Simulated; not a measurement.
Values are calculated unless marked as measured or tabulated.
Initial-state core-level shifts of the lawrencium ion Lr2+ when its valence configuration changes from [Rn] 5f14 7s1. Code: a radial shooting solver on a logarithmic mesh with Libxc functionals. Model: scalar-relativistic Kohn-Sham, PBEsol, spin-unpolarised, spherical densities, point nucleus. Shifts are changes of the shell-averaged eigenvalues in eV (positive: less bound).

[
 {"valence": "5f14 6d1", "3p": "+1.544", "3d": "+1.551", "4f": "+1.540", "6s": "+1.636"},
 {"valence": "5f12 7s1 7p2", "3p": "-21.870", "3d": "-21.857", "4f": "-21.733", "6s": "-16.261"},
 {"valence": "5f13 7s1 7p1", "3p": "-10.673", "3d": "-10.666", "4f": "-10.626", "6s": "-8.151"},
 {"valence": "5f14 7p1", "3p": "-1.870", "3d": "-1.870", "4f": "-1.873", "6s": "-1.906"},
 {"valence": "5f13 6d1 7s1", "3p": "-7.028", "3d": "-7.012", "4f": "-6.988", "6s": "-4.462"},
 {"valence": "5f13 7s2", "3p": "-8.831", "3d": "-8.824", "4f": "-8.782", "6s": "-6.306"},
 {"valence": "5f13 6d1 7s0.5 7p0.5", "3p": "-7.949", "3d": "-7.933", "4f": "-7.910", "6s": "-5.388"},
 {"valence": "5f12.5 6d0.5 7s2", "3p": "-12.514", "3d": "-12.498", "4f": "-12.431", "6s": "-8.530"},
 {"valence": "5f12 7s2 7p1", "3p": "-20.105", "3d": "-20.091", "4f": "-19.966", "6s": "-14.520"}
]

Run times: 10 timed runs behind this took 0.27 to 0.29 s of wall time each (median 0.28 s), on one thread (processor not recorded).
